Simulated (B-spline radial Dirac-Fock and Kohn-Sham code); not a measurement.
Photoemission from Hs at 13700 eV, detector at θ = 54.7°, φ = 180°

System: the free hassium atom, [Rn] 5f14 6d6 7s2 (predicted ground configuration). These are calculated numbers from an atomic code on a B-spline grid; the model is Dirac-Hartree-Slater photoionisation with a Latter tail; cross sections with all multipoles, angular parameters from the dipole term and its interference with E2. Thresholds are orbital energies of the model. For linearly polarised light dσ/dΩ = σ/(4π) [1 + β P₂(cos θ) + (δ + γ cos²θ) sin θ cos φ], with θ from the polarisation vector and φ the angle between the beam and the projection of the electron momentum on the plane normal to the polarisation. The dipole factor is 1 + βP₂ and the non-dipole term is the rest of the bracket. Open shells are filled statistically over j.

```csv
subshell,threshold (eV),σ (kb),β,γ,δ,dipole factor,non-dipole term,dσ/dΩ (kb/sr)
3s,9268.7,3.41,1.46,1.21,-0.012,1.001,-0.320,0.185
3p1/2,8820.6,5.33,1.48,0.17,-0.012,1.001,-0.038,0.409
3p3/2,6679.2,11.3,1.56,-0.06,0.040,1.001,-0.015,0.888
3d3/2,5963.5,9.47,1.32,0.71,0.179,1.001,-0.341,0.498
3d5/2,5579.5,11.4,1.26,1.02,0.163,1.001,-0.410,0.535
4s,2601.0,1.18,1.56,0.28,-0.019,1.001,-0.062,0.0882
4p1/2,2382.2,1.65,1.67,0.08,-0.021,1.001,-0.005,0.131
4p3/2,1778.3,3.12,1.72,0.18,0.043,1.002,-0.085,0.228
4d3/2,1432.5,2.23,1.45,1.14,0.145,1.001,-0.428,0.102
4d5/2,1330.7,2.69,1.27,1.32,0.148,1.001,-0.480,0.112
4f5/2,874.4,0.485,0.88,1.86,0.410,1.001,-0.841,0.00618
4f7/2,844.7,0.563,0.82,1.87,0.429,1.001,-0.860,0.00629
5s,650.6,0.363,1.57,0.14,-0.020,1.001,-0.023,0.0282
5p1/2,554.2,0.476,1.70,0.13,-0.020,1.001,-0.019,0.0372
5p3/2,385.8,0.857,1.75,0.26,0.043,1.002,-0.105,0.0611
5d3/2,243.8,0.530,1.47,1.22,0.137,1.001,-0.444,0.0235
5d5/2,219.3,0.631,1.26,1.37,0.145,1.001,-0.492,0.0255
5f5/2,54.02,0.0898,0.87,1.86,0.402,1.001,-0.834,0.00119
5f7/2,49.23,0.102,0.81,1.87,0.421,1.001,-0.854,0.00120
6s,110.7,0.0845,1.58,0.11,-0.020,1.001,-0.014,0.00664
6p1/2,77.63,0.0977,1.70,0.14,-0.020,1.001,-0.023,0.00761
6p3/2,45.50,0.151,1.75,0.28,0.043,1.002,-0.110,0.0107
6d3/2,9.42,0.0302,1.47,1.24,0.135,1.001,-0.447,0.00133
6d5/2,7.21,0.0321,1.26,1.38,0.144,1.001,-0.494,0.00129
7s,9.76,0.00947,1.58,0.11,-0.020,1.001,-0.013,0.000745
```
